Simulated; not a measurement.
The numbers below are computed, except where a source is named.
Rf3+, 101 electrons, occupied as [Xe] 4f14 5d10 5f14 6s1 6p6 7s1 6d1 (not the ground configuration).

Level of theory: scalar-relativistic Kohn-Sham, LDA (Slater exchange, Perdew-Wang correlation), spin-polarised, spherical densities, point nucleus; open shells are filled with parallel spins first (spin-orbit coupling, left out, can overturn this in heavy ions) (a radial shooting solver on a logarithmic mesh with Libxc functionals).

Energy parts (eV):
part                       energy
total                 -1047685.42
kinetic                1321371.17
electron-nucleus      -2731936.10
Hartree                 378501.12
exchange-correlation    -15621.62

Orbitals (lengths in bohr, moments of r in powers of bohr):
orbital  occ.  eigenvalue (eV)      <r^2>   <1/r>
1s up       1        -158235.8  0.0001799   158.2
1s down     1        -158235.6  0.0001799   158.2
2s up       1        -31122.35   0.002646   37.26
2s down     1        -31122.25   0.002646   37.26
2p up       3        -24437.61   0.002578   28.35
2p down     3        -24437.51   0.002578   28.35
3s up       1        -8177.569    0.01707   13.48
3s down     1        -8177.489    0.01707   13.48
3p up       3        -6374.620    0.01951   11.04
3p down     3        -6374.541    0.01951   11.04
3d up       5        -5122.295    0.01646   10.07
3d down     5        -5122.211    0.01646   10.07
4s up       1        -2252.401    0.07694   5.903
4s down     1        -2252.279    0.07693   5.903
4p up       3        -1667.986    0.09400   4.960
4p down     3        -1667.853    0.09400   4.960
4d up       5        -1191.020     0.1014   4.464
4d down     5        -1190.876     0.1014   4.464
4f up       7        -720.8999    0.09413   4.122
4f down     7        -720.7638    0.09412   4.122
5s up       1        -560.1206     0.3068   2.760
5s down     1        -559.8866     0.3068   2.760
5p up       3        -369.9787     0.4037   2.305
5p down     3        -369.7015     0.4034   2.306
5d up       5        -203.1133     0.5372   1.944
5d down     5        -202.7115     0.5360   1.946
5f up       7         -50.9481      1.017   1.424
5f down     7         -50.2195      1.005   1.430
6s up       1        -111.0830      1.419   1.188
6s down     0        -110.0101      1.414   1.190
6p up       3         -65.4137      2.247  0.9157
6p down     3         -64.1532      2.233  0.9185
6d up       1         -29.6151      4.755  0.6155
6d down     0         -28.0995      4.755  0.6178
7s up       1         -30.1367      7.574  0.4844
7s down     0         -28.5468      7.728  0.4808

The highest occupied level is 6d up at -29.615 eV. The configuration is held as typed, so some empty levels lie below it. Summed over all electrons, <r^2> = 53.13 bohr^2, which gives a Langevin (diamagnetic) susceptibility term of -42.1 x 10^-6 cm^3/mol. The density falls to 0.001 e/bohr^3 at r = 3.84 bohr.

Timing: the run behind this took 0.33 s on one thread (processor not recorded).
